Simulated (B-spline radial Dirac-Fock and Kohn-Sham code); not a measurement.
## Form factor and incoherent scattering function of Np⁵⁸⁺

System: Np⁵⁸⁺ in the configuration [Ar] 3d10 4s2 4p5.

The run's input, task.json:

```json
{"items": [{
  "Z": 93,
  "q": 58,
  "cfg": [[1, 0, 2], [2, 0, 2], [2, 1, 6], [3, 0, 2], [3, 1, 6], [3, 2, 10], [4, 0, 2], [4, 1, 5]],
  "A": 237,
  "rrms": 5.7436,
  "do": ["scatter"],
  "s": [0.0, 0.08, 0.09, 0.11, 0.13, 0.16, 0.19, 0.23, 0.27, 0.33, 0.39, 0.47, 0.56, 0.67, 0.8, 0.96, 1.15, 1.37, 1.64, 1.96, 2.35, 2.81, 3.36],
  "pz": [0, 0.1, 0.2, 0.3, 0.4, 0.5, 0.6, 0.8, 1.0, 1.2, 1.4, 1.6, 1.8, 2.0, 2.5, 3.0, 4.0, 5.0, 7.0, 10.0, 15.0, 20.0, 30.0, 40.0, 60.0, 100.0],
  "hv_scatter": [10000, 20000, 30000, 50000, 100000, 200000, 500000, 1000000]
}]}
```

Command: `python xray_run.py task.json out`

Level of theory: Dirac-Fock densities; a radial B-spline solver. f₀ is the Fourier transform of the spherical electron density, S the Waller-Hartree incoherent function, and s = sin θ/λ. The electron scattering factor follows from the Mott-Bethe formula f_e = 0.023934 Å⁻¹·(Z − f₀)/s².

```
s (Å⁻¹)      f₀       S  f_e (Å)
      0  35.000   0.000        –
   0.08  34.948   0.053  217.098
   0.09  34.934   0.067  171.575
   0.11  34.901   0.100  114.921
   0.13  34.862   0.140   82.336
   0.16  34.791   0.211   54.421
   0.19  34.706   0.296   38.648
   0.23  34.571   0.431   26.436
   0.27  34.411   0.589   19.236
   0.33  34.127   0.867   12.939
   0.39  33.792   1.191    9.317
   0.47  33.271   1.685    6.472
   0.56  32.592   2.312    4.610
   0.67  31.649   3.155    3.271
    0.8  30.404   4.221    2.341
   0.96  28.741   5.578    1.669
   1.15  26.675   7.179    1.200
   1.37  24.299   8.953    0.876
   1.64  21.580  10.965    0.636
   1.96  18.783  13.090    0.462
   2.35  16.009  15.301    0.334
   2.81  13.420  17.475    0.241
   3.36  10.940  19.689    0.174
```

f₀ starts at the number of electrons, 35, and has fallen to half at s ≈ 2.14 Å⁻¹. The sum of ⟨r²⟩ over the electrons is 1.114 bohr². For an ion f_e diverges as s goes to zero, because of the net charge.

Values without a named source are computed, but for edge energies of neutral atoms, which are taken from tables.
